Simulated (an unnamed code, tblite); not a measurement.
Conjugated oligomer family: gap (eV) at several levels, gas phase, relaxed structures; the unnamed code, xTB through tblite. A dash marks a value that wasn't run or was left out as unsound. The structures are stationary points that may keep the symmetry of their start.

```
                                                                                species    state            geometry  GFN1-xTB  GFN2-xTB  PBE-D4/def2-SVP  r2SCAN-D4/def2-SVP
                                                                           C46H30S12Si2  singlet  r2SCAN-D4/def2-SVP      1.32      1.30             1.36                1.45
 CN(C)c1ccc(C#Cc2ccc(C#Cc3ccc(C#Cc4ccc(C#Cc5ccc(C#Cc6ccc(C#CC#N)cc6)cc5)cc4)cc3)cc2)cc1  singlet     PBE-D4/def2-SVP      1.26      1.14             1.19                1.32
                    CN(C)c1cc2sc(-c3cc4sc(-c5cc6sc(-c7cc8sc(C#N)cc8s7)cc6s5)cc4s3)cc2s1  singlet  r2SCAN-D4/def2-SVP      1.19      1.11             1.29                1.39
                                     C#Cc1ccc(C#Cc2ccc(C#Cc3ccc(C#Cc4ccccc4)cc3)cc2)cc1  singlet     PBE-D4/def2-SVP      3.06      3.09             3.14                   –
Cc1cc(-c2sc(-c3sc(C(F)(F)F)cc3C)cc2C)sc1-c1cc(C)c(-c2cc(C)c(-c3cc(C)c(C(F)(F)F)s3)s2)s1  singlet     PBE-D4/def2-SVP      1.45      1.41             1.56                1.67
          c1coc(-c2ccc(-c3ccc(-c4ccc(-c5ccc(-c6ccc(-c7ccc(-c8ccco8)o7)o6)o5)o4)o3)o2)c1  singlet     PBE-D4/def2-SVP      1.72      1.77             1.64                1.74
  Cc1csc(-c2sc(-c3sc(-c4sc(-c5sc(-c6sc(-c7sc(-c8sccc8C)cc7C)cc6C)cc5C)cc4C)cc3C)cc2C)c1  singlet     PBE-D4/def2-SVP      1.33      1.29             1.40                1.49
                        Fc1cc(-c2sc(C(F)(F)F)cc2F)sc1-c1cc(F)c(-c2cc(F)c(C(F)(F)F)s2)s1  singlet     PBE-D4/def2-SVP      1.64      1.65             1.78                   –
                                         [H]/C=C/c1ccc(/C=C/c2ccc(/C=C/c3ccccc3)cc2)cc1  singlet     PBE-D4/def2-SVP      1.98      1.99             1.98                   –
            FC(F)(F)c1ccc(-c2ccc(-c3ccc(-c4ccc(-c5ccc(-c6ccc(C(F)(F)F)s6)s5)s4)s3)s2)s1  singlet     PBE-D4/def2-SVP      1.47      1.43             1.54                1.65
```

Q: Estimate the column for PBE0-D4/def2-SVP.

A: C46H30S12Si2 2.50; CN(C)c1ccc(C#Cc2ccc(C#Cc3ccc(C#Cc4ccc(C#Cc5ccc(C#Cc6ccc(C#CC#N)cc6)cc5)cc4)cc3)cc2)cc1 2.51; CN(C)c1cc2sc(-c3cc4sc(-c5cc6sc(-c7cc8sc(C#N)cc8s7)cc6s5)cc4s3)cc2s1 2.45; C#Cc1ccc(C#Cc2ccc(C#Cc3ccc(C#Cc4ccccc4)cc3)cc2)cc1 4.80; Cc1cc(-c2sc(-c3sc(C(F)(F)F)cc3C)cc2C)sc1-c1cc(C)c(-c2cc(C)c(-c3cc(C)c(C(F)(F)F)s3)s2)s1 2.78; c1coc(-c2ccc(-c3ccc(-c4ccc(-c5ccc(-c6ccc(-c7ccc(-c8ccco8)o7)o6)o5)o4)o3)o2)c1 2.91; Cc1csc(-c2sc(-c3sc(-c4sc(-c5sc(-c6sc(-c7sc(-c8sccc8C)cc7C)cc6C)cc5C)cc4C)cc3C)cc2C)c1 2.57; Fc1cc(-c2sc(C(F)(F)F)cc2F)sc1-c1cc(F)c(-c2cc(F)c(C(F)(F)F)s2)s1 3.12; [H]/C=C/c1ccc(/C=C/c2ccc(/C=C/c3ccccc3)cc2)cc1 3.37; FC(F)(F)c1ccc(-c2ccc(-c3ccc(-c4ccc(-c5ccc(-c6ccc(C(F)(F)F)s6)s5)s4)s3)s2)s1 2.77.

Over the 7 species that have every level, the mean is 1.39 at GFN1-xTB, 1.35 at GFN2-xTB, 1.43 at PBE-D4/def2-SVP, 1.53 at r2SCAN-D4/def2-SVP, 2.64 at PBE0-D4/def2-SVP. Orbital gaps grow with the share of exact exchange and aren't one observable across functionals.

Time and hardware, for example: r2SCAN-D4/def2-SVP single point in the unnamed code (7 runs, 50 to 90 atoms), 5.5 to 18 s each on one NVIDIA H100 GPU, with 2 to 11 threads; PBE0-D4/def2-SVP single point in the unnamed code (31 runs, 36 to 90 atoms), 3.1 to 60 s each on one NVIDIA H100 GPU, with 2 to 11 threads; r2SCAN-D4/def2-SVP relaxation in the unnamed code (2 runs, 51 to 90 atoms), 39 s to 2.1 min each on one NVIDIA H100 GPU, with 2 to 11 threads. The hosts and some GPUs were shared, so the times are rough. The unnamed code was a development build.
